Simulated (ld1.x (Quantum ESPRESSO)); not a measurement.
Configuration tests for Ta (TM)

| Property | Result |
| --- | --- |
| Element | tantalum (Ta) |
| Generator | ld1.x (Quantum ESPRESSO) 7.5 |
| Type | norm-conserving Troullier–Martins (Kleinman–Bylander form) |
| Functional | PBE |
| Relativity | fully relativistic |
| Frozen core | [Xe] 4f14 |
| Valence charge | 5 |
| Reference configuration | 5d3 6s1.5 6p0.5 |
| Partial waves | 6s (bound): rc 2.20 bohr; 6p (bound): rc 3.24 bohr; 5d (bound): rc 2.90 bohr |
| Local potential | all-electron potential smoothed inside 2.84 bohr (lloc = -1) |
| Core correction | none |

Open shells are filled in proportion to 2j + 1 (rel_dist='average').

Energies are relative to the spin-unpolarised reference configuration 5d3 6s1.5 6p0.5; without spin polarisation the order of configurations can differ from experiment.

```csv
valence configuration,charge,ΔE all-electron (eV),error AE − PS (meV)
5d3 6s2 6p0,0,-2.041,+1.2
5d3 6s1 6p0,+1,6.431,+8.4
5d3 6s0 6p0,+2,21.404,+108
5d2 6s2 6p1,0,0.906,+40
5d4 6s1 6p0,0,0.049,+2.2
5d2 6s0 6p0,+3,44.996,+184
5d3.5 6s1.5 6p0,0,-1.054,-1.0
```

Levels in the configuration 5d4 6s1 6p0:

```tsv
level	all-electron (eV)	pseudo (eV)
5d j=3/2	-2.978	-2.973
5d j=5/2	-2.450	-2.444
6s j=1/2	-4.971	-4.957
```

Run time: the calculation behind this took 1.9 s of wall time on one thread (processor not recorded).
